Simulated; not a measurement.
Reaction (formal exchange of groups at the Si–C bond): `CC(C)(C)C[SiH3]` + `C=COC=O` → `C=COC(=O)[SiH3]` + `CC(C)(C)C`

Isolated molecules relaxed with PBE0-D4/def2-TZVP; ΔE leaves out vibrations. CBS: MP2 limit from def2 TZ/QZ plus the TZ coupled-cluster correction, frozen cores. DFT in def2-TZVPP. Each species was taken in one conformer, which may not be the lowest.

`CC(C)(C)C[SiH3]`:

Cartesian coordinates in Å:
```
C -1.138 0.507 1.562
C -0.454 0.173 0.237
C -1.242 -0.930 -0.462
C -0.436 1.422 -0.640
C 0.980 -0.296 0.535
Si 2.104 -0.787 -0.890
H -1.173 -0.368 2.216
H -2.165 0.847 1.398
H -0.602 1.300 2.091
H -0.815 -1.176 -1.438
H -2.278 -0.620 -0.623
H -1.255 -1.846 0.136
H 0.007 1.223 -1.619
H 0.140 2.225 -0.170
H -1.452 1.791 -0.804
H 0.944 -1.158 1.213
H 1.508 0.491 1.090
H 2.343 0.336 -1.837
H 3.420 -1.198 -0.328
H 1.563 -1.934 -1.669
```

`C=COC=O`:

Z-matrix (Å, degrees):
```
C
C 1 1.323
H 1 1.077 2 123.9
H 1 1.083 2 116.9 3 180.0
O 2 1.377 1 129.4 3 0.0
H 2 1.083 1 122.4 3 -180.0
C 5 1.342 2 123.6 1 -0.2
O 7 1.192 5 127.4 2 -0.0
H 7 1.099 5 107.7 2 180.0
```

`C=COC(=O)[SiH3]`:

Cartesian coordinates in Å:
```
C 2.288 1.389 -0.255
C 1.283 0.670 -0.720
O 0.304 0.222 0.137
C -0.713 -0.516 -0.381
O -0.808 -0.799 -1.543
Si -1.990 -1.071 0.941
H 2.369 1.642 0.795
H 3.053 1.737 -0.935
H 1.146 0.384 -1.755
H -1.647 -0.530 2.277
H -1.974 -2.553 0.950
H -3.311 -0.575 0.490
```

`CC(C)(C)C`:

Z-matrix (Å, degrees):
```
C
C 1 1.526
H 1 1.094 2 111.0
H 1 1.094 2 111.1 3 120.0
H 1 1.094 2 111.0 3 -120.0
C 2 1.526 1 109.5 3 -179.9
C 2 1.526 1 109.5 3 60.1
C 2 1.526 1 109.5 3 -59.9
H 6 1.094 2 111.0 1 60.1
H 6 1.094 2 111.0 1 -179.9
H 6 1.094 2 111.0 1 -59.9
H 7 1.094 2 111.1 1 -180.0
H 7 1.094 2 111.0 1 60.0
H 7 1.094 2 111.1 1 -59.9
H 8 1.094 2 111.0 1 -180.0
H 8 1.094 2 111.0 1 60.0
H 8 1.094 2 111.0 1 -60.0
```

| level | ΔE (kcal/mol) |
| --- | --- |
| r2SCAN-D4 | -3.3 |
| ωB97X-V | -2.3 |
| B2PLYP | -3.8 |
| PBE0 | -3.2 |

What does CCSD(T)/CBS give? (Best estimate.)

The program gave: -2.2 kcal/mol. The listed levels differ from it by -1.1, -0.1, -1.6, -1.0 kcal/mol.

Largest T1 diagnostic among the species: 0.016.

From PBE to PBE0 (25 % exact exchange), in def2-TZVPP and without D4, ΔE moves by +1.2 kcal/mol. In def2-TZVPP, CCSD(T) changes the Hartree–Fock value by +1.8 kcal/mol (the triples alone add +0.0 kcal/mol) and MP2 changes it by +2.5 kcal/mol.

CCSD(T)/CBS has its own doubt, a few kJ/mol and more with outer-core shells, so smaller differences from it don't rank the levels.

Wall times of runs on species here (9 to 20 atoms): PBE0-D4/def2-TZVPP single point (4 runs), 3 to 15 s each on 2 to 4 threads, plus one NVIDIA H100 GPU for 2 of the runs; wB97X-V/def2-TZVPP single point (4 runs), 8.5 to 14 s each on 2 to 4 threads, plus one NVIDIA H100 GPU for 2 of the runs; PBE0-D4/def2-TZVP relaxation (4 runs), 15 to 32 s each on 2 to 4 threads, plus one NVIDIA H100 GPU for 2 of the runs; PBE0-D4/def2-TZVP vibrational analysis, 2.3 min on 2 threads. They ran on AMD EPYC 7R13 or Arm Neoverse V1. The hosts and some GPUs were shared, so the times are rough. The program was a development build.
